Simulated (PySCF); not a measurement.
# Working out the ionisation energy of Rn⁺

Rn⁺ [Xe] 4f14 5d10 6s2 6p5 (2P) → Rn²⁺ [Xe] 4f14 5d10 6s2 6p4 (3P). Computed with PySCF 2.14 in aug-cc-pVTZ-PP with one added diffuse shell each of d, f type with ECP60MDF (6s5p5d3f, 67 functions), with scalar relativity through the core potential. Frozen: 5s2 5p6 5d10. Energies in hartree (1 hartree = 27.21139 eV):

```json
{"part": "UHF", "Rn⁺ (lower)": "-287.147050", "Rn²⁺ (upper)": "-286.454383"}
{"part": "CCSD correlation", "Rn⁺ (lower)": "-0.117377", "Rn²⁺ (upper)": "-0.090825"}
{"part": "(T)", "Rn⁺ (lower)": "-0.003052", "Rn²⁺ (upper)": "-0.001942"}
```

Problem. What does Hartree-Fock give?

Solution. (-286.454383) − (-287.147050) = 0.692667 hartree = 18.848 eV.

Problem. What do CCSD and CCSD(T) give?

Solution. The CCSD correlation energies differ by 0.026552 hartree = 0.723 eV and the triples by 0.001110 hartree = 0.030 eV, so CCSD gives 19.571 eV and CCSD(T) 19.601 eV.

Reference: 18.99 ± 0.06 eV (theoretical estimate listed by NIST; NIST Atomic Spectra Database, ionization energies), between the lowest levels; spin-orbit coupling is absent from the calculation.

What remains against the reference includes basis incompleteness, the frozen core and higher excitations.
